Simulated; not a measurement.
Energy difference R1 + R2 → P1 + P2, each structure at its B3LYP-D3(BJ)/def2-TZVP stationary point, reached from a drawn start (curvature not checked).
R1: H atom, charge 0, multiplicity 2.
P1, H2 (SMILES [H][H]) (charge 0, multiplicity 1):
```
atom   x (Å)   y (Å)    z (Å)
----  ------  ------  -------
H     0.0000  0.0000   0.3720
H     0.0000  0.0000  -0.3720
```
R2: C2H6O (SMILES COC), charge 0, multiplicity 1.
P2: C2H5O (SMILES [CH2]OC), charge 0, multiplicity 2.

P less R. No zero-point or thermal terms; singlets are restricted closed shells; open shells are unrestricted.

Frozen-core correlation throughout.

The values were computed with an electronic-structure code (Gaussian orbitals). All values are computed, each at the level named.

```
level                 reaction energy (kJ/mol)
--------------------  ------------------------
HF/cc-pVTZ                               -15.4
HF/cc-pVQZ                               -16.4
PBE/def2-TZVPP                           -26.7
r2SCAN/def2-TZVPP                        -39.3
CAM-B3LYP/def2-TZVPP                     -34.4
MP2/cc-pVQZ                               -6.0
SCS-MP2/cc-pVTZ                          -12.9
CCSD/cc-pVDZ                             -17.9
CCSD(T)/cc-pVTZ                              ?
```

Task: Fill in the missing entries.

Result: 
- CCSD(T)/cc-pVTZ, reaction energy (kJ/mol): -24.5

The program is a code for electronic structure.
